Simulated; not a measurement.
`C[BH][AlH][AlH2]` + NH₃ → `[NH2][AlH][AlH2]` + `BC`  (cleavage of the Al–B bond)

Gas-phase electronic energies from the program, PBE0-D4/def2-TZVP geometries. CCSD(T)/CBS adds triple-zeta CCSD(T) − MP2 to the extrapolated MP2 energy (def2 sets, frozen cores). This one scheme is used for every species. DFT in def2-TZVPP. Each species was taken in one conformer, which may not be the lowest.

```tsv
species	BLYP energy (Eh)
`C[BH][AlH][AlH2]`	-551.95326
NH₃	-56.56118
`[NH2][AlH][AlH2]`	-542.64477
`BC`	-65.91692
```

Task: Work out ΔE.

Result: ΔE = (-542.64477) + (-65.91692) − (-551.95326) − (-56.56118) = -0.04725 Eh = -124.1 kJ/mol. CCSD(T)/CBS gives -126.0 kJ/mol.

Task: What do rigid-rotor, harmonic-oscillator terms from PBE0-D4/def2-TZVP frequencies (298.15 K, 1 bar) make of the CCSD(T)/CBS value? (Best estimate.)

Result: The calculation gave: ΔZPE = -1.9 kJ/mol, ΔH = -130.7 kJ/mol, ΔS = 10 J/(mol·K), ΔG = -133.6 kJ/mol. Modes under 50 cm⁻¹ make the entropy rough.

Largest T1 diagnostic among the species: 0.013.

From BLYP to BHLYP (50 % exact exchange), in def2-TZVPP and without D4, ΔE moves by −9.9 kJ/mol. Leaving LDA and LC-ωPBE aside and taking each functional with its dispersion term where it has one, the values, not all of them listed here, spread over 26.2 kJ/mol, from CAM-B3LYP-D4 to revPBE-D4. LDA lies −3.0 kJ/mol from PBE without D4.

Wall times of runs on species here (4 to 11 atoms): revPBE-D4/def2-TZVPP single point (4 runs), 0.56 to 4.6 s each; PBE0-D4/def2-TZVP vibrational analysis (4 runs), 7.5 s to 5.3 min each. They ran on 2 threads of various AMD EPYC, Arm Neoverse and Intel Xeon processors (where recorded). Some hosts were shared, and the program was a development build.
